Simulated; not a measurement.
Total energies of Cu(THT)(SH) (C₄H₉CuS₂) from the program at PBE-D4/def2-TZVPD, gas phase (1 Eh = 27.2114 eV = 2625.5 kJ/mol). The reference geometry is relaxed at B3LYP-D4/def2-SVP.

```json
{"state": "charge 0 singlet", "geometry": "reference", "energy (Eh)": "-2594.12469"}
{"state": "charge -1 doublet", "geometry": "reference", "energy (Eh)": "-2594.11716"}
{"state": "free Cu atom (doublet)", "geometry": "–", "energy (Eh)": "-1640.24452"}
{"state": "free S atom (triplet)", "geometry": "–", "energy (Eh)": "-397.93910"}
{"state": "free C atom (triplet)", "geometry": "–", "energy (Eh)": "-37.79605"}
{"state": "free H atom (doublet)", "geometry": "–", "energy (Eh)": "-0.49962"}
```

Task: Work out the vertical electron affinity, to the doublet.

Result: E(charge 0 singlet) − E(charge -1 doublet) = -2594.12469 − (-2594.11716) = -0.00753 Eh = -0.20 eV; negative, so the extra electron isn't bound.

Task: What is the binding energy per atom against free atoms?

Result: Atoms: 1 × (-1640.24452) + 2 × (-397.93910) + 4 × (-37.79605) + 9 × (-0.49962) = -2591.80350 Eh. Binding: -2591.80350 − (-2594.12469) = 2.32119 Eh = 63.16 eV, or 3.95 eV for each of 16 atoms (no zero-point energy, no counterpoise term).

At PBE-D4/def2-TZVPD the highest occupied level of the charge -1 doublet lies above zero (up to 1.72 eV). By energy differences it is unbound by 0.20 eV (vertical, against the charge 0 singlet, at PBE-D4/def2-TZVPD) and held by the finite basis.

Cost: of two timed runs behind this (PBE-D4/def2-TZVPD single point; inputs of 16 atoms), the shorter took 8.5 s of wall time and the longer 36 s, on 4 threads of Arm Neoverse V2. Launch command: `dft run in.yaml --threads 4 --pin off --events-out ev --progress --plain --max-ram 8704MiB`. The hosts were shared with other jobs. The program was a development build.
